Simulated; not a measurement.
Values are calculated unless marked as measured or tabulated.
Species: the selenium ion Se3+. Configuration: [Ar] 3d10 4s2 4p1.

Level of theory: Dirac Kohn-Sham, PBE, spin-unpolarised, spherical densities, point nucleus; open shells fill j = l - 1/2 first (a radial shooting solver on a logarithmic mesh with Libxc functionals).

Energy parts (eV):
| part | energy |
|---|---|
| total | -66065.008 |
| kinetic | 67653.120 |
| electron-nucleus | -158404.409 |
| Hartree | 27050.841 |
| exchange-correlation | -2364.559 |

Orbitals (lengths in bohr, moments of r in powers of bohr; <r^-3> diverges for s and p1/2; r(max) is where P^2 peaks):
orbital  occ.  eigenvalue (eV)  <r^-3>   r(max)
1s1/2       2        -12538.14       -  0.02879
2s1/2       2        -1643.108       -   0.1645
2p1/2       2        -1477.833       -   0.1296
2p3/2       4        -1436.063    1178   0.1327
3s1/2       2        -249.7648       -   0.5023
3p1/2       2        -193.2190       -   0.4946
3p3/2       4        -187.3378   167.3   0.5032
3d3/2       4         -89.8553   20.52   0.4509
3d5/2       6         -88.9548   19.88   0.4536
4s1/2       2         -49.2534       -    1.448
4p1/2       1         -36.7567       -    1.623
4p3/2       0         -36.1654   16.96    1.647
4d3/2       0         -19.5162   1.291    2.289
4d5/2       0         -19.4605   1.262    2.297
5s1/2       0         -18.3416       -    3.477

The highest occupied level is 4p1/2 at -36.757 eV. Summed over all electrons, <r^2> = 18.45 bohr^2, which gives a Langevin (diamagnetic) susceptibility term of -14.6 x 10^-6 cm^3/mol.

The calculation behind this needed 0.13 s of wall time on one thread (processor not recorded).
